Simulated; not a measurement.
# Nudged elastic band run: GaH₄O

Input:

```yaml
crystal:
  periodic: [false, false, false]
  atoms:
    - { symbol: Ga, position_ang: [-0.013627, 0.062116, 0.539918] }
    - { symbol: H, position_ang: [0.217418, -1.566717, 1.164557] }
    - { symbol: H, position_ang: [1.321138, 0.525101, -0.145052] }
    - { symbol: H, position_ang: [-1.50187, 0.120839, 0.00965] }
    - { symbol: O, position_ang: [0.152868, 0.150219, 2.420715] }
    - { symbol: H, position_ang: [-0.690327, -0.092658, 2.857314] }
magnetization:
  spin_polarized: true
  initial_magnetization: 1
basis:
  gaussian: { orbitals: def2-SVP }
hamiltonian:
  xc: pbe
neb:
  order_check: false
  images: 7
  f_tol: 0.05
  max_iterations: 60
  final_atoms:
    - { symbol: Ga, position_ang: [-0.29447647, -0.166336, -0.00476273] }
    - { symbol: H, position_ang: [0.77248222, -0.88493353, 2.35536588] }
    - { symbol: H, position_ang: [1.20240367, 0.30330681, -0.35376004] }
    - { symbol: H, position_ang: [-1.49039981, 0.90437507, 0.04482334] }
    - { symbol: O, position_ang: [0.0377147, -0.25635557, 2.20882492] }
    - { symbol: H, position_ang: [-0.7421243, -0.70115678, 2.59661064] }
  initial_path:
    images:
      - { positions_ang: [[-0.013627, 0.062116, 0.539918], [0.217418, -1.566717, 1.164557], [1.321138, 0.525101, -0.145052], [-1.50187, 0.120839, 0.00965], [0.152868, 0.150219, 2.420715], [-0.690327, -0.092658, 2.857314]] }
      - { positions_ang: [[-0.0160653, 0.06892225, 0.40806394], [0.16752464, -1.18907932, 1.3299696], [1.3203161, 0.42610623, -0.30941817], [-1.47644572, 0.13439928, -0.17702501], [0.12653034, 0.07243936, 2.59845546], [-0.63626006, -0.3138878, 2.99705619]] }
      - { positions_ang: [[-0.01850361, 0.0757285, 0.27620988], [0.11763129, -0.81144165, 1.4953822], [1.3194942, 0.32711146, -0.47378434], [-1.45102144, 0.14795957, -0.36370002], [0.10019268, -0.00534029, 2.77619592], [-0.58219312, -0.53511759, 3.13679837]] }
      - { positions_ang: [[-0.02094191, 0.08253475, 0.14435582], [0.06773793, -0.43380397, 1.6607948], [1.3186723, 0.22811669, -0.63815051], [-1.42559717, 0.16151985, -0.55037504], [0.07385502, -0.08311993, 2.95393638], [-0.52812617, -0.75634739, 3.27654056]] }
      - { positions_ang: [[-0.02338022, 0.08934101, 0.01250176], [0.01784457, -0.0561663, 1.8262074], [1.3178504, 0.12912191, -0.80251668], [-1.40017289, 0.17508013, -0.73705005], [0.04751736, -0.16089957, 3.13167684], [-0.47405923, -0.97757718, 3.41628274]] }
      - { positions_ang: [[-0.09115428, 0.02542175, 0.00818564], [0.20650398, -0.2633581, 1.95849702], [1.28898872, 0.17266814, -0.69032752], [-1.42272962, 0.35740387, -0.5415817], [0.0450667, -0.18476357, 2.90096386], [-0.5410755, -0.90847208, 3.21136472]] }
      - { positions_ang: [[-0.15892835, -0.0384975, 0.00386951], [0.39516339, -0.47054991, 2.09078664], [1.26012704, 0.21621436, -0.57813836], [-1.44528635, 0.5397276, -0.34611336], [0.04261603, -0.20862757, 2.67025088], [-0.60809176, -0.83936698, 3.00644669]] }
      - { positions_ang: [[-0.22670241, -0.10241675, -0.00044661], [0.5838228, -0.67774172, 2.22307626], [1.23126535, 0.25976059, -0.4659492], [-1.46784308, 0.72205133, -0.15064501], [0.04016536, -0.23249157, 2.4395379], [-0.67510803, -0.77026188, 2.80152866]] }
      - { positions_ang: [[-0.29447647, -0.166336, -0.00476273], [0.77248222, -0.88493353, 2.35536588], [1.20240367, 0.30330681, -0.35376004], [-1.49039981, 0.90437507, 0.04482334], [0.0377147, -0.25635557, 2.20882492], [-0.7421243, -0.70115678, 2.59661064]] }
```

Run as:

```bash
$ dft run input.yaml --threads 2 --pin off --max-ram 3072MiB --backend cpu --events-out ev --progress --plain --runs-dir out
```

Output, in part (warnings, iteration lines, the closing report on the highest movable image, with atoms numbered from 0):

```
NEB end point (image 0): max|allowed force component| = 8.998e-3 eV/Å (the criterion of neb.relax_end_points is 1.000e-2)
NEB end point (image 8): max|allowed force component| = 1.275e-2 eV/Å (the criterion of neb.relax_end_points is 1.000e-2)
NEB iter   1: max|band force component| = 2.147e1 eV/Å  barrier→ = 2.9830 eV  barrier← = 3.7250 eV  Δτ_max = 0.2000 Å  (288 SCF iters)
NEB iter   2: max|band force component| = 2.779e0 eV/Å  barrier→ = 0.6815 eV  barrier← = 1.4235 eV  Δτ_max = 0.1993 Å  (221 SCF iters)
NEB iter   3: max|band force component| = 2.370e0 eV/Å  barrier→ = 0.3158 eV  barrier← = 1.0578 eV  Δτ_max = 0.0998 Å  (219 SCF iters)
NEB iter   4: max|band force component| = 3.296e0 eV/Å  barrier→ = 0.1860 eV  barrier← = 0.9280 eV  Δτ_max = 0.0506 Å  (200 SCF iters)
NEB iter   5: max|band force component| = 1.521e0 eV/Å  barrier→ = 0.1571 eV  barrier← = 0.8991 eV  Δτ_max = 0.1020 Å  (193 SCF iters)
NEB iter   6: max|band force component| = 1.052e0 eV/Å  barrier→ = 0.1374 eV  barrier← = 0.8794 eV  Δτ_max = 0.1007 Å  (202 SCF iters)
NEB iter   7: max|band force component| = 7.297e-1 eV/Å  barrier→ = 0.1340 eV  barrier← = 0.8760 eV  Δτ_max = 0.2000 Å  (198 SCF iters)
NEB iter   8: max|band force component| = 1.038e0 eV/Å  barrier→ = 0.1268 eV  barrier← = 0.8687 eV  Δτ_max = 0.1756 Å  (208 SCF iters)
NEB iter   9: max|band force component| = 6.241e-1 eV/Å  barrier→ = 0.1144 eV  barrier← = 0.8564 eV  Δτ_max = 0.1901 Å  (198 SCF iters)
NEB iter  10: max|band force component| = 9.238e-1 eV/Å  barrier→ = 0.1259 eV  barrier← = 0.8679 eV  Δτ_max = 0.2000 Å  (200 SCF iters)
NEB iter  11: max|band force component| = 7.798e-1 eV/Å  barrier→ = 0.0929 eV  barrier← = 0.8348 eV  Δτ_max = 0.2000 Å  (203 SCF iters)
NEB iter  12: max|band force component| = 7.651e-1 eV/Å  barrier→ = 0.0676 eV  barrier← = 0.8096 eV  Δτ_max = 0.1982 Å  (196 SCF iters)
NEB iter  13: max|band force component| = 8.336e-1 eV/Å  barrier→ = 0.1485 eV  barrier← = 0.8905 eV  Δτ_max = 0.0991 Å  (202 SCF iters)
NEB iter  14: max|band force component| = 3.843e-1 eV/Å  barrier→ = 0.1306 eV  barrier← = 0.8725 eV  CI = image 2  Δτ_max = 0.0526 Å  (188 SCF iters)
NEB iter  15: max|band force component| = 3.562e-1 eV/Å  barrier→ = 0.1409 eV  barrier← = 0.8829 eV  CI = image 2  Δτ_max = 0.0516 Å  (183 SCF iters)
NEB iter  16: max|band force component| = 1.426e-1 eV/Å  barrier→ = 0.1358 eV  barrier← = 0.8777 eV  CI = image 2  Δτ_max = 0.0268 Å  (182 SCF iters)
NEB iter  17: max|band force component| = 6.128e-2 eV/Å  barrier→ = 0.1333 eV  barrier← = 0.8752 eV  CI = image 2  Δτ_max = 0.0056 Å  (174 SCF iters)
NEB iter  18: max|band force component| = 1.682e-2 eV/Å  barrier→ = 0.1333 eV  barrier← = 0.8752 eV  CI = image 2  Δτ_max = 0.0000 Å  (360 SCF iters)
Total energy: -54469.27288406 eV, -2001.7088578902 hartree
Atom 0 at    -0.025929    -0.029494     0.381799 Å, force     0.001076     0.001427    -0.002502 eV/Å
Atom 1 at     0.271621    -1.233143     1.653683 Å, force    -0.001776     0.000014     0.006526 eV/Å
Atom 2 at     1.310286     0.478121    -0.266041 Å, force    -0.001333     0.001444    -0.000398 eV/Å
Atom 3 at    -1.525479     0.136484    -0.075468 Å, force    -0.000019     0.000294     0.000225 eV/Å
Atom 4 at     0.168894     0.011093     2.379483 Å, force    -0.000801    -0.002988     0.000128 eV/Å
Atom 5 at    -0.713793    -0.164161     2.773646 Å, force     0.002852    -0.000191    -0.003980 eV/Å
Dipole moment:    -0.264835    -0.053465     0.098535 e Å
```

The run converged. A vibrational analysis at the climbing image gives one clearly imaginary mode, 842i cm⁻¹: a first-order saddle point.

Final band (atoms are numbered from 1 in the order of the input):

| image | path coordinate (Å) | energy (kJ/mol) | H2–O5 (Å) |
| --- | --- | --- | --- |
| 0 | 0.00 | 0.0 | 2.13 |
| 1 | 0.32 | 3.2 | 1.82 |
| 2 | 0.65 | 12.9 | 1.44 |
| 3 | 0.98 | -28.9 | 1.08 |
| 4 | 1.32 | -60.4 | 0.99 |
| 5 | 1.66 | -70.1 | 0.98 |
| 6 | 1.99 | -71.4 | 0.98 |
| 7 | 2.33 | -71.6 | 0.98 |
| 8 | 2.67 | -71.6 | 0.98 |

Run time: 3.3 min on 2 threads of Intel(R) Xeon(R) Platinum 8175M CPU @ 2.50GHz (Skylake/Cascade Lake) (shared host), peak memory 0.15 GiB.
